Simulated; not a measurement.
A set of 12 reactions (redistribution), with CCSD(T)/CBS values in kJ/mol:

```csv
reaction,ΔE
`O[SiH]([SiH3])O[SiH3]` + `C[O][In]([F])[Cl]` → `C[SiH](O)O[SiH3]` + `[F][In]([Cl])[O][SiH3]`,-227.1
`C=C[SiH](Cl)Cl` + `FB1OC=CO1` → `C=C[Si](F)(Cl)Cl` + `B1OC=CO1`,-29.4
`B[Si](Cl)(Cl)Cl` + `COC([SiH3])=S` → `BC([SiH3])=S` + `CO[Si](Cl)(Cl)Cl`,-194.6
`[NH2][GaH][Br]` + `BB(O)Br` → `[Br][GaH][Br]` + `BB(N)O`,-82.6
`C[S][GaH2]` + `[SiH3]C[SiH2]Cl` → `Cl[SiH2][CH2][GaH2]` + `CS[SiH3]`,33.6
`C[SiH](O)Cl` + `NC[SiH]([SiH3])S` → `C[SiH](Cl)CN` + `O[SiH]([SiH3])S`,13.0
`C[SiH](O)Cl` + `F[CH2][SnH2][Br]` → `C[SiH](Cl)CF` + `[OH][SnH2][Br]`,62.0
`BC(F)BC` + `C=C[SiH](F)OC` → `BO[SiH](F)C=C` + `CBC(C)F`,-188.4
`C[Si](C)(O)[SiH3]` + `NC[TeH]` → `C[SiH](O)[SiH3]` + `CNC[TeH]`,74.1
`[NH2][Ga]([F])[F]` + `[F][GaH][O][SiH3]` → `[F][GaH][F]` + `[NH2][Ga]([F])[O][SiH3]`,-0.4
`C[Si@H](O)[Si@H](O)F` + `F[SiH2]NP` → `O[SiH](F)N[SiH2]F` + `C[SiH](O)P`,-144.1
`C[O][SnH2][CH]=N` + `[NH2][AlH][Br]` → `C[O][SnH2][Br]` + `N=[CH][AlH][NH2]`,44.9
```

Isolated molecules relaxed with PBE0-D4/def2-TZVP; ΔE leaves out vibrations. CBS: MP2 limit from def2 TZ/QZ plus the TZ coupled-cluster correction, frozen cores. DFT in def2-TZVPP. def2 core potentials past Kr. For Br, Ga, In, Sn, Te outer-core shells are correlated without core-valence functions, which leaves a few kJ/mol of doubt a bond. Scalar relativity is left out up to krypton. One conformer a species, not always the lowest. Close contacts that the SMILES don't draw, and that count in the energies: S···B 2.10 Å in `BC([SiH3])=S`; Ga···Cl 2.78 Å in `Cl[SiH2][CH2][GaH2]`.

(1) Give the mean, mean absolute and largest difference (level minus CCSD(T)/CBS, kJ/mol) for: r2SCAN-D4, PBE0-D4, ωB97M-V, B2PLYP, PBE, PBE0, HF/def2-TZVPP, MP2/def2-TZVPP, SCS-MP2/def2-TZVPP, CCSD/def2-TZVPP, HF/def2-QZVPP, SCS-MP2/def2-QZVPP, HF/CBS(def2), CCSD/CBS(def2). (Best estimate.)

The largest T1 diagnostic in the set is 0.020, for `BC([SiH3])=S` (customary mark 0.02).

CCSD(T)/CBS is a level of theory with its own doubt, and the functionals carry their triple-zeta basis error, so these figures describe this set and don't rank the functionals.

Results:

(1) The program gave:
```tsv
level	mean	mean absolute	largest
r2SCAN-D4	3.0	3.6	10.8
PBE0-D4	4.7	6.0	21.8
ωB97M-V	0.5	2.2	-7.6
B2PLYP	1.1	2.7	6.2
PBE	7.4	8.8	36.8
PBE0	4.5	6.1	20.9
HF/def2-TZVPP	-1.4	10.1	-22.7
MP2/def2-TZVPP	-1.4	4.1	-12.7
SCS-MP2/def2-TZVPP	-0.8	2.5	-9.4
CCSD/def2-TZVPP	0.8	2.7	5.7
HF/def2-QZVPP	-2.1	10.2	-22.2
SCS-MP2/def2-QZVPP	-1.7	2.0	-11.4
HF/CBS(def2)	-2.3	10.2	-22.1
CCSD/CBS(def2)	-0.4	1.5	-4.0
```

Wall times of runs on species here (4 to 15 atoms): PBE0-D4/def2-TZVPP single point (47 runs), 0.65 to 10 s each on 2 to 4 threads, plus one NVIDIA H100 GPU for 5 of the runs; wB97M-V/def2-TZVPP single point (47 runs), 2.7 to 29 s each on 2 to 4 threads, plus one NVIDIA H100 GPU for 5 of the runs; PBE0-D4/def2-TZVP relaxation (47 runs), 4.8 s to 3.8 min each on 2 to 4 threads, plus one NVIDIA H100 GPU for 8 of the runs; PBE0-D4/def2-TZVP vibrational analysis (34 runs), 9 s to 3.8 min each on 2 to 4 threads, plus one NVIDIA H100 GPU for 3 of the runs. They ran on various AMD EPYC, Arm Neoverse and Intel Xeon processors (where recorded). Some hosts and some GPUs were shared with other jobs. The program was a development build.
